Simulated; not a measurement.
Q: Coulomb parameter of the 5d shell of the mercury ion Hg+ in the model configuration [Xe] 4f14 5d9.5 6s1.5, as a second difference U = [E(n + 0.5) + E(n - 0.5) - 2 E(n)] / (0.5)^2 with all orbitals relaxed. "Bare": the charge of the atom changes with n. "Screened": the 6s shell takes up the change at fixed total charge, which measures U(5d,5d) + U(6s,6s) - 2 U(5d,6s). Calculated with a radial shooting solver on a logarithmic mesh with Libxc functionals: scalar-relativistic Kohn-Sham, r2SCAN, spin-unpolarised, spherical densities, finite nucleus; meta-GGA in the generalised Kohn-Sham scheme; Fermi nuclear charge, rms radius 5.4648 fm. Estimate both.

A: U(bare) = 12.280 eV, U(screened by 6s) = 1.207 eV, against the Slater integral F0(5d,5d) = 17.063 eV with frozen orbitals.

Time and hardware: 5 timed runs behind this took 0.18 to 0.19 s of wall time each (median 0.18 s), on one thread of Arm Neoverse N1. The hosts were shared with other jobs, which can slow a run.
